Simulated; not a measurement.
Reactions of F$_{2}$GaH$_{3}$OSi, SMILES `[F][Ga]([F])[O][SiH3]`.

Program: an electronic-structure code. Geometries: PBE0-D4/def2-TZVP. ΔE: electronic, gas phase. CCSD(T)/CBS adds triple-zeta CCSD(T) − MP2 to the extrapolated MP2 energy (def2 sets, frozen cores). This one scheme is used for every species. DFT in def2-TZVPP. Elements past krypton have def2 core potentials. For Ga, Ge, I, Te outer-core shells are correlated without core-valence functions, which leaves a few kJ/mol of doubt a bond. Scalar relativity is left out up to krypton. Each species was taken in one conformer, which may not be the lowest.

| reaction | r2SCAN-D4 (kJ/mol) | CCSD/CBS(def2) (kJ/mol) | ωB97M-V (kJ/mol) | CCSD(T)/CBS(def2) (kJ/mol) |
| --- | --- | --- | --- | --- |
| `[F][Ga]([F])[O][SiH3]` + HCl → `[F][Ga]([F])[Cl]` + `O[SiH3]` | -47 | -40 | -46 | -40 |
| `[F][Ga]([F])[O][SiH3]` + `C[C@@H]1[O][Ge@@H]1[OH]` → `[OH][Ga]([F])[O][SiH3]` + `C[C@H]1[O][Ge@@H]1[F]` | -9 | -7 | -7 | -7 |
| `[F][Ga]([F])[O][SiH3]` + `[OH][Ge]1([F])[CH2][O]1` → `[OH][Ga]([F])[O][SiH3]` + `[F][Ge]1([F])[CH2][O]1` | 1 | 2 | 2 | 1 |
| `[F][Ga]([F])[O][SiH3]` + `BC=O` → `[F][GaH][O][SiH3]` + `O=CBF` | -72 | -85 | -86 | -82 |
| `[F][Ga]([F])[O][SiH3]` + `[OH][Al-]1([OH])[O]C(C(F)(F)F)=CC(C(F)(F)F)=[O+]1` → `FC(F)(F)C1=CC(C(F)(F)F)=[O+][Ga-]([F])([F])[O]1` + `[OH][Al]([OH])[O][SiH3]` | -3 | -6 | -3 | -6 |
| `[F][Ga]([F])[O][SiH3]` + `[CH3][Al]([Cl])[I]` → `[F][Ga]([F])[I]` + `[CH3][Al]([Cl])[O][SiH3]` | -74 | -69 | -74 | -68 |
| `[F][Ga]([F])[O][SiH3]` + `F[CH2][AlH][SiH3]` → `F[CH]([SiH3])[AlH][SiH3]` + `[OH][Ga]([F])[F]` | 97 | 108 | 100 | 103 |
| `[F][Ga]([F])[O][SiH3]` + `[NH2][ZnH]` → `[NH2][Ga]([F])[O][SiH3]` + `[F][ZnH]` | -39 | -48 | -40 | -46 |
| `[F][Ga]([F])[O][SiH3]` + H₂Te → `[SiH3][TeH]` + `[OH][Ga]([F])[F]` | 33 | 39 | 39 | 36 |
| `[F][Ga]([F])[O][SiH3]` + `CO[SiH](Cl)Cl` → `C[O][Ga]([F])[F]` + `[SiH3]O[SiH](Cl)Cl` | 2 | 3 | 4 | 3 |

Largest T1 diagnostic: 0.021, for `BC=O`.

Wall-clock times of runs on species here (2 to 19 atoms): PBE0-D4/def2-TZVPP single point (29 runs), 0.2 to 7 s each on 2 to 11 threads, plus one NVIDIA H100 GPU for 2 of the runs; CCSD(T)/def2-TZVPP single point (27 runs), 0.25 s to 4.5 min each on 2 to 11 threads, plus one NVIDIA H100 GPU for 6 of the runs. They ran on various AMD EPYC, Arm Neoverse and Intel Xeon processors (where recorded). Some hosts and some GPUs were shared, and the program was a development build.
